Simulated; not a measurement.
Born–Oppenheimer molecular dynamics of Cl3GaH2 (6 atoms, charge 0, multiplicity 1). It starts at the highest image of a converged band, a first-order saddle point between two minima.

Method: RKS PBE-D4/def2-SVP.

- ensemble: NVE (velocity Verlet)
- time step: 0.5 fs
- steps asked: 200
- starting velocities drawn for: 100 K
- seed: 11037

First frame:

```xyz
6
Properties=species:S:1:pos:R:3
Ga -0.324 0.336 -0.266
H 1.355 0.064 -0.360
Cl -1.429 -0.469 -1.920
Cl -0.855 2.171 0.711
H 1.126 -0.692 0.449
Cl 0.126 -1.410 1.387
```

Problem. What does the run give?

Solution. All steps were run.

```json
{
  "steps done": "200",
  "time covered": "100 fs",
  "mean temperature over the second half": "682 K",
  "spread of the potential energy over the second half": "9.9 meV per atom",
  "mean potential energy of the second half above the start": "-50.1 meV per atom"
}
```

The conserved energy stayed within 0.015 meV per atom of its start (net change 0.0033 meV per atom), so the integration is sound. The system heated up, since it started high on the potential surface and ran downhill. A run of 0.1 ps of so small a system gives no equilibrium averages. The orbitals stay closed-shell, which can raise the energy where a bond breaks towards radicals; this wasn't checked here.

Problem. What happens to the structure?

Solution. The step under study would form Ga1–Cl6, H2–H5 and break Ga1–H2, H5–Cl6. These pairs go: Ga1–Cl6 2.45 → 3.20 Å, H2–H5 1.13 → 3.21 Å, Ga1–H2 1.70 → 1.54 Å, H5–Cl6 1.55 → 1.28 Å. In the last frame they stand as before the step (other bonds may differ from the relaxed reactants and products). It ends as Cl2GaH + ClH. Pairs count as bonded within 1.25 times the sum of covalent radii (0.12 Å more for H–H). The details hang on the random start.

Problem. How do temperature and energy run in time?

Solution. 
| time (fs) | T (K) | potential energy less start (eV) | conserved less start (meV/atom) |
| --- | --- | --- | --- |
| 0.0 | 100 | 0.000 | 0.00 |
| 3.0 | 85 | 0.008 | 0.00 |
| 6.0 | 62 | 0.020 | 0.01 |
| 9.0 | 60 | 0.021 | 0.01 |
| 12.0 | 73 | 0.014 | 0.00 |
| 15.0 | 84 | 0.008 | 0.00 |
| 18.0 | 92 | 0.004 | 0.01 |
| 21.0 | 103 | -0.001 | 0.00 |
| 24.0 | 101 | -0.001 | 0.00 |
| 27.0 | 101 | 0.000 | 0.01 |
| 30.0 | 138 | -0.020 | 0.00 |
| 33.0 | 168 | -0.035 | 0.01 |
| 36.0 | 214 | -0.059 | 0.00 |
| 39.0 | 258 | -0.082 | 0.00 |
| 42.0 | 312 | -0.109 | 0.00 |
| 45.0 | 349 | -0.129 | 0.00 |
| 48.0 | 392 | -0.151 | 0.00 |
| 51.0 | 444 | -0.178 | 0.00 |
| 54.0 | 485 | -0.199 | 0.00 |
| 57.0 | 524 | -0.219 | 0.01 |
| 60.0 | 575 | -0.246 | 0.00 |
| 63.0 | 605 | -0.261 | 0.01 |
| 66.0 | 644 | -0.281 | 0.00 |
| 69.0 | 664 | -0.292 | 0.01 |
| 72.0 | 687 | -0.304 | 0.00 |
| 75.0 | 701 | -0.311 | 0.01 |
| 78.0 | 732 | -0.327 | -0.01 |
| 81.0 | 734 | -0.328 | 0.01 |
| 84.0 | 771 | -0.347 | -0.01 |
| 87.0 | 778 | -0.351 | 0.01 |
| 90.0 | 801 | -0.362 | -0.01 |
| 93.0 | 807 | -0.365 | 0.01 |
| 96.0 | 824 | -0.374 | -0.01 |
| 99.0 | 808 | -0.366 | 0.01 |

Time of the run: 5.7 min on 2 threads of Arm Neoverse V1, on a shared host, peak memory 0.14 GiB.
